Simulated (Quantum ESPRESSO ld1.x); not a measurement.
Q: These are the eigenvalues of the occupied orbitals of an atom or ion with whole-number occupations (Ry). All-electron calculation, scalar-relativistic Kohn-Sham, LDA (Slater exchange, VWN5 correlation), spin-unpolarised, spherical densities, point nucleus. Program: ld1.x of Quantum ESPRESSO 7.5.

1s: -10502.7
2s: -2029.79
2p: -1627.70
3s: -525.978
3p: -416.639
3d: -334.644
4s: -140.505
4p: -104.971
4d: -73.7577
4f: -42.1640
5s: -32.6628
5p: -21.2385
5d: -10.5401
6s: -4.94814
6p: -2.35686
5f: -0.88553
7s: -0.72650

Which element is it, and in what charge state? The configuration may be excited.

A: Z = 100, fermium, charge +1: Fm+ in [Rn] 5f12 7s1. The list shows which subshells hold electrons but not how many an open one holds; the 1s level, -5251.4 hartree, gives Z - s = 102.5 by -(Z - s)^2/2, which with screening and relativity narrows Z to a few neighbours, and the depths of the outer levels then fix element, charge and occupations together.

The calculation behind this took 1.6 s of wall time on one thread (processor not recorded).
